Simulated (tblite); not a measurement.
Parent: `[CH3:1][C:2]([CH3:3])([CH3:4])[CH2:5][SiH2:6][PH2:7]` with C2–C5–Si6–P7 178°, C5–Si6–P7–H 77° and 170°, C5H15PSi.

Structures optimised with GFN2-xTB, isolated species. One conformer each, not checked by frequencies here.

| coordinate of the parent | value |
| --- | --- |
| C1–C2 | 1.528 Å |
| C2–C3 | 1.534 Å |
| C2–C4 | 1.528 Å |
| C2–C5 | 1.533 Å |
| C5–Si6 | 1.904 Å |
| Si6–P7 | 2.245 Å |
| C1–C2–C3 | 109.0° |
| C1–C2–C4 | 109.5° |
| C1–C2–C5 | 110.4° |
| C3–C2–C4 | 108.9° |
| C3–C2–C5 | 108.4° |
| C4–C2–C5 | 110.6° |
| C2–C5–Si6 | 118.3° |
| C5–Si6–P7 | 104.5° |

Task: How does the shared frame change in `[H]/[N:6]=[CH:5]\[CH2:4][C:2]([CH3:1])([CH3:3])[CH2:7][SiH2:8][PH2:9]` with C1–C2–C4–C5 -64°, C2–C4–C5–N6 116°, C1–C2–C7–Si8 -69°, C2–C7–Si8–P9 -82°, C7–Si8–P9–H -171° and -78°, C6H16NPSi? Atoms pair as C1 = C4, C2 = C2, C3 = C3, C4 = C1, C5 = C7, Si6 = Si8, P7 = P9 (parent first).

Result: 
```csv
parent,relative,value in the relative,change
C1–C2,C4–C2,1.541 Å,+0.013
C2–C3,C2–C3,1.534 Å,0.000
C2–C4,C2–C1,1.529 Å,+0.001
C2–C5,C2–C7,1.537 Å,+0.004
C5–Si6,C7–Si8,1.910 Å,+0.006
Si6–P7,Si8–P9,2.244 Å,-0.001
C1–C2–C3,C4–C2–C3,110.5°,+1.5
C1–C2–C4,C4–C2–C1,109.6°,+0.1
C1–C2–C5,C4–C2–C7,109.5°,-0.9
C3–C2–C4,C3–C2–C1,109.0°,+0.1
C3–C2–C5,C3–C2–C7,108.1°,-0.3
C4–C2–C5,C1–C2–C7,110.3°,-0.3
C2–C5–Si6,C2–C7–Si8,118.3°,0.0
C5–Si6–P7,C7–Si8–P9,108.4°,+3.9
```

Of the parent's bonds, C1–C2 changes most (+0.013 Å). Bonds of the relative outside the shared frame: C4–C5 1.499, C5=N6 1.253 Å.

The numbers are calculated, not measured.

Timing: of two timed runs behind this (GFN2-xTB geometry optimisation; inputs of 22 to 25 atoms), the shorter took 0.33 s of wall time and the longer 1.7 s, on one thread of Arm Neoverse V1. The hosts were shared with other jobs.
